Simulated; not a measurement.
Cu3+, configuration [Ar] 3d8. All-electron calculation, non-relativistic Kohn-Sham, BP86, spin-polarised, spherical densities, point nucleus; open shells are filled with parallel spins first. Program: a radial shooting solver on a logarithmic mesh with Libxc functionals.

Normalised radial functions P(r) = r R(r), r in bohr:

```
   r/bohr * 3p up, o 3d up (the largest magnitude, 1.23, reaches the edge; | marks zero, & curves that meet)
 0.003336                             &
 0.004936                             &
 0.007364                             &
   0.0109                             o*
  0.01613                             o*
  0.02387                             o *
  0.03533                             o   *
   0.0527                             |o      *
  0.07799                             |o          *
   0.1154                             |  o          *
   0.1708                             |      o    *
   0.2548                             |*           o
   0.3771             *               |                   o
   0.5582  *                          |                      o
    0.826     *                       |                    o
    1.232                 *           |             o
    1.824                          *  |      o
    2.699                             * o
    3.994                             &
    5.959                             &
```

3p up: eigenvalue -117.96 eV, 1 radial node at r = 0.262 bohr, <r> = 0.740 bohr, 90 % of the charge inside 1.14 bohr. 3d up: eigenvalue -50.316 eV, 0 radial nodes, <r> = 0.846 bohr, 90 % of the charge inside 1.43 bohr.

Run time: the run behind this needed 0.2 s on one thread (processor not recorded).
